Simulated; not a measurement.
S-phenylthianthrenium salts: PBE0-D4/def2-SVP single points on relaxed structures, gas phase. Binding counts from free atoms in the multiplicity of their measured ground term, without zero-point energy. The structures are stationary points that may keep the symmetry of their start.

```
                                              species  atoms    state            geometry  HOMO (eV)  LUMO (eV)  gap (eV)  binding per atom (eV)  point group (within 0.1 Å)
          S-phenylthianthrenium hydroxide (C18H14OS2)     35  singlet     PBE-D4/def2-SVP      -5.87      -0.94      4.93                   5.16                           –
S-phenylthianthrenium trifluoroacetate (C20H13F3O2S2)     40  singlet  r2SCAN-D4/def2-SVP      -6.38      -1.62      4.76                   5.23                           –
  S-phenylthianthrenium bistriflimide (C20H13F6NO4S4)     48  singlet     PBE-D4/def2-SVP      -7.07      -1.98      5.09                   4.88                           –
```

The gap (eV) runs from 4.76 (S-phenylthianthrenium trifluoroacetate) to 5.09 (S-phenylthianthrenium bistriflimide).

Time and hardware: 11 of the runs behind this (inputs of 35 to 48 atoms) needed 3 s to 7.8 min of wall time each (median 19 s), on one NVIDIA H100 GPU, with 2 threads of AMD EPYC 7R13. The hosts and some GPUs were shared with other jobs. The program was a development build.
